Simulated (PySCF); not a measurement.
A table of computed properties in which two entries of one column were swapped by mistake.

```
no.            species (SMILES)  level of the electronic properties  smallest rotational constant  HOMO energy  HOMO–LUMO gap
  1  O=C1C=C[C@H](OC(F)(F)F)CC1                       PBE0/pcSseg-1                     1.457 GHz     -7.60 eV        5.55 eV
  2      FC(F)=C(F)[PH+]1CCOCC1                       PBE0/pcSseg-1                     0.509 GHz    -12.17 eV        7.08 eV
  3     C[C@@H]1CCC[S@@](=O)CC1                       PBE0/pcSseg-1                     0.791 GHz     -6.33 eV        7.18 eV
  4          O=P1(OC2CCC2)OCCO1                       PBE0/pcSseg-1                     0.569 GHz     -8.12 eV        9.16 eV
  5                 CCOCc1cccs1                       PBE0/pcSseg-1                     0.560 GHz     -6.57 eV        6.27 eV
  6           Cc1cn(C)[n+](C)c1                 CAM-B3LYP/def2-SVPD                     1.205 GHz    -13.18 eV        8.91 eV
  7                 O=C=C(Cl)CF                      PBE0/def2-SVPD                     0.421 GHz     -7.36 eV        4.88 eV
```

Geometries and rotational constants: GFN2-xTB. Each SMILES stands for a single optimised conformer of the isolated species, non-relativistic unless stated; the electronic structure was computed with PySCF and density fitting.

The conformers computed, where there is a choice (atom-mapped SMILES and torsion angles):
- `[CH3:1][CH2:2][O:3][CH2:4][c:5]1[cH:6][cH:7][cH:8][s:9]1`: C1–C2–O3–C4 180°, C2–O3–C4–C5 180°, O3–C4–C5–C6 0°
- `[O:1]=[C:2]=[C:3]([Cl:4])[CH2:5][F:6]`: C2–C3–C5–F6 -82°

The conformers of `O=C1C=C[C@H](OC(F)(F)F)CC1`, `FC(F)=C(F)[PH+]1CCOCC1`, `C[C@@H]1CCC[S@@](=O)CC1` and `O=P1(OC2CCC2)OCCO1` aren't listed.

Problem. Which two entries changed places?

Solution. The smallest rotational constant of rows 1 and 7. The true values are 0.421 GHz for `O=C1C=C[C@H](OC(F)(F)F)CC1` (19 atoms, 92 electrons) and 1.457 GHz for `O=C=C(Cl)CF` (8 atoms, 54 electrons), the smallest and the largest in that column.

Problem. Restore the column in rising order.

Solution. row 1: 0.421 GHz, row 2: 0.509 GHz, row 5: 0.560 GHz, row 4: 0.569 GHz, row 3: 0.791 GHz, row 6: 1.205 GHz, row 7: 1.457 GHz.

Problem. Give the restored column in cm⁻¹.

Solution. row 1: 0.0140 cm⁻¹, row 2: 0.0170 cm⁻¹, row 3: 0.0264 cm⁻¹, row 4: 0.0190 cm⁻¹, row 5: 0.0187 cm⁻¹, row 6: 0.0402 cm⁻¹, row 7: 0.0486 cm⁻¹.

Wall-clock times: TDDFT PBE0/def2-SVPD (8 atoms), 9.4 s; PBE0/pcSseg-1 NMR shielding (5 runs, 19 to 23 atoms), 41 s to 2.4 min each; TDDFT CAM-B3LYP/def2-SVPD (19 atoms), 2 min. They ran on one thread of various Arm Neoverse and Intel Xeon processors (where recorded). Each time covers all that its run computed. Some hosts were shared with other jobs, which can slow a run.
